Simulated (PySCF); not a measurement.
## Levels of Cm(77+) from EOM-EA-GCCSD

Reference: closed-shell Cm(78+), [Ar]; one electron is added. Calculated with PySCF 2.14, two-component X2C-1e with screened spin-orbit coupling, an even-tempered Gaussian basis (17 s from 11 bohr⁻², ratio 2.6; 15 p from 14 bohr⁻², ratio 2.6; 5 d from 15 bohr⁻², ratio 2.8; 3 f from 220 bohr⁻², ratio 2.8); frozen [Ne]; the 60 highest virtual spinors dropped; of the others 54 kept and the rest restored at second order. No Breit or QED terms. Binding energies in eV.

```csv
level,Koopmans
3d3/2,10207.7
3d5/2,9953.8
```

How does correlation move these levels?

3d3/2: second order 10209.2, EOM-CCSD 10209.0; 3d5/2: second order 9954.8, EOM-CCSD 9954.6.

For comparison, the ionisation energy of Cm(77+) is 10220 ± 120 eV (theoretical estimate listed by NIST; NIST Atomic Spectra Database, ionization energies).

Only part of the computed levels is shown.
